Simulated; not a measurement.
Ce I, configuration [Xe] 4f(up 0.625, down 0.375) 5d(up 0.5, down 0.5) 6s2 (fractional occupations, a model configuration). All-electron calculation, scalar-relativistic Kohn-Sham, PBE, spin-polarised, spherical densities, point nucleus. Program: a radial shooting solver on a logarithmic mesh with Libxc functionals.

Radial electron density D(r) = 4 pi r^2 rho(r):

```
   r/bohr * D(r) (the largest magnitude, 100, reaches the edge; | marks zero)
 0.000869 |*
 0.001012 | *
 0.001178 | *
 0.001382 |  *
 0.001609 |  *
 0.001873 |   *
  0.00218 |    *
 0.002559 |      *
 0.002979 |        *
 0.003468 |          *
 0.004037 |            *
 0.004738 |               *
 0.005515 |                   *
 0.006421 |                       *
 0.007475 |                          *
 0.008772 |                               *
  0.01021 |                                  *
  0.01189 |                                     *
  0.01384 |                                        *
  0.01624 |                                         *
  0.01891 |                                         *
  0.02201 |                                       *
  0.02562 |                                      *
  0.02983 |                                    *
  0.03501 |                                    *
  0.04075 |                                      *
  0.04744 |                                          *
  0.05523 |                                               *
  0.06481 |                                                    *
  0.07546 |                                                      *
  0.08784 |                                                    *
   0.1023 |                                               *
     0.12 |                                          *
   0.1397 |                                       *
   0.1626 |                                         *
   0.1893 |                                             *
   0.2222 |                                              *
   0.2587 |                                         *
   0.3011 |                                *
   0.3506 |                      *
   0.4114 |                *
   0.4789 |                 *
   0.5575 |                   *
   0.6491 |                  *
   0.7556 |               *
   0.8867 |          *
    1.032 |      *
    1.202 |    *
    1.399 |    *
    1.642 |   *
    1.911 |  *
    2.225 | *
     2.59 |*
     3.04 |*
    3.539 |*
     4.12 *
    4.796 *
    5.628 *
    6.552 *
    7.628 *
     8.88 *
    10.42 *
    12.13 *
    14.12 *
```

D(r) has 4 maxima, at r = 0.0172, 0.0761, 0.213, 0.594 bohr, and minima at 0.0331, 0.141, 0.435 bohr, inside which lie 1.97, 11.16, 29.01 electrons.

The calculation behind this needed 0.25 s on one thread (processor not recorded).
